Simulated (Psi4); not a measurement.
C₂HO₂ (SMILES O=[C-]C=O), charge -1, singlet, geometry from GFN2-xTB (a gas-phase anion, which may not be bound at this level).

Here is a job for Psi4.
```
memory 2 GB

molecule mol {
-1 1
C     0.317138    0.547825   -0.195408
C    -0.035997   -0.708691    0.061981
O     0.812366    1.629497    0.083593
O    -1.139686   -1.345816    0.023272
H     0.931714   -1.304253   -0.054351
}

set {
  basis def2-svp
  reference rhf
}

energy('dlpno-mp2')
print_variables()
```

**Question.** Estimate the number of basis functions that DLPNO-MP2/def2-SVP (Psi4) returns for this input.

**Answer.** 61

**Question.** Give the nuclear repulsion energy at the level DLPNO-MP2/def2-SVP.

**Answer.** 93.2290 Eh

**Question.** Give the total energy at the level DLPNO-MP2/def2-SVP.

**Answer.** -226.398587 Ha

**Question.** What MP2 correlation energy does DLPNO-MP2/def2-SVP give?

**Answer.** -0.6285 Eh

A gas-phase anion may not be bound at this level; its values then depend on the basis.
